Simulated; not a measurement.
Reactions of `CCB(O)OC`.

Calculated with an electronic-structure code (gas phase, PBE0-D4/def2-TZVP geometries, no zero-point term in ΔE). CBS: MP2 limit from def2 TZ/QZ plus the TZ coupled-cluster correction, frozen cores. This one scheme is used for every species. Functionals use def2-TZVPP. B3LYP here is the variant with VWN-RPA as its local correlation; programs differ in this. For Br, Se outer-core shells are correlated without core-valence functions, which leaves a few kJ/mol of doubt a bond. Scalar relativity is left out up to krypton. Each species was taken in one conformer, which may not be the lowest.

```
                                                       reaction  B3LYP-D4 (kJ/mol)  ωB97X-V (kJ/mol)  CCSD(T)/CBS(def2) (kJ/mol)
   `CCB(O)OC` + `[OH][AlH][OH]` → `CCBO` + `C[O][Al]([OH])[OH]`                 10                13                          10
                          `CCB(O)OC` + NH₃ → `COB(N)O` + ethane                -95               -91                         -89
                          `CCB(O)OC` + `NCS` → `CCSCN` + `COBO`                 25                27                          27
                            `CCB(O)OC` + `BN` → `BNCC` + `COBO`                 56                58                          59
                      `CCB(O)OC` + `NCCN` → `COBO` + `CCC(N)CN`                 27                26                          25
            `CCB(O)OC` + `NC(O)(O)F` → `COC(N)(O)F` + `CCB(O)O`                 -7                -8                          -9
            `CCB(O)OC` + `CCCCC(C)C` → `CCCCC(C)CC` + `CCB(O)O`                -43               -47                         -52
`CCB(O)OC` + `C[O][AlH][SeH]` → `COB(O)OC` + `C[CH2][AlH][SeH]`                 20                20                          20
            `CCB(O)OC` + `C[SiH2]Br` → `CCB(O)Br` + `CO[SiH2]C`                 61                62                          60
                  `CCB(O)OC` + `C=CBCl` → `CCB(O)BCl` + `C=COC`                232               226                         234
```

Largest T1 diagnostic: 0.013, for `CCB(O)BCl`.

Wall-clock times of runs on species here (4 to 26 atoms): PBE0-D4/def2-TZVPP single point (28 runs), 0.45 to 7.5 s each on 2 to 6 threads, plus one NVIDIA H100 GPU for 4 of the runs; wB97X-V/def2-TZVPP single point (28 runs), 1.1 to 15 s each on 2 to 6 threads, plus one NVIDIA H100 GPU for 4 of the runs; PBE0-D4/def2-TZVP relaxation (28 runs), 2.4 to 75 s each on 2 to 6 threads, plus one NVIDIA H100 GPU for 4 of the runs; PBE0-D4/def2-TZVP vibrational analysis (21 runs), 7.5 s to 4.5 min each on 2 to 4 threads. They ran on various AMD EPYC, Arm Neoverse and Intel Xeon processors (where recorded). Some hosts and some GPUs were shared with other jobs. The program was a development build.
